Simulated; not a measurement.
C$_{8}$H$_{9}$, charge +1, singlet, at a GFN2-xTB geometry (a state made from the parent by changing its charge). Base run: PBE/def2-SVP run with an electronic-structure code.

Geometry (Å):
```xyz
17

C      2.9663    -0.1824     0.3390
C      1.4991    -0.0900     0.2056
C      0.8028    -0.1641    -1.0431
C     -0.5608    -0.0782    -1.1943
C     -1.4152     0.0939    -0.1112
C     -2.8928     0.1913    -0.1927
C     -0.7957     0.1762     1.1678
C      0.5151     0.0705     1.0805
H      3.4404    -0.3437    -0.6243
H      3.2274    -1.0047     1.0050
H      3.3570     0.7369     0.7757
H      1.4517    -0.2977    -1.8982
H     -0.9766    -0.1473    -2.1892
H     -3.2483     1.1214     0.2487
H     -3.3654    -0.6305     0.3447
H     -3.2143     0.1551    -1.2304
H     -1.3847     0.3080     2.0586
```
Charge +1, spin multiplicity 1.
All else is at the program's defaults.

The base run was repeated with changes; each row names its change, and settings that it needs were set with it.

| change | basis functions | E (Eh) |
|---|---|---|
| base | 157 | -309.27042 |
| basis = STO-3G | 49 | -305.77192 |
| basis = pcseg-0 | 90 | -308.72730 |
| basis = 6-31G | 90 | -309.43079 |
| basis = 3-21G | 90 | -307.78867 |
| basis = 6-31G* | 138 | -309.49814 |
| basis = cc-pVDZ | 157 | -309.51076 |
| basis = 6-31G** | 165 | -309.51106 |
| basis = 6-311G** | 198 | -309.56727 |
| basis = def2-SVPD | 232 | -309.28470 |
| basis = aug-pcseg-1 | 265 | -309.44561 |
| basis = 6-311+G(2d,p) | 270 | -309.57752 |
| basis = def2-TZVP | 302 | -309.60375 |

Totals compare only among sets that treat the same electrons; sets with core potentials leave the core out.
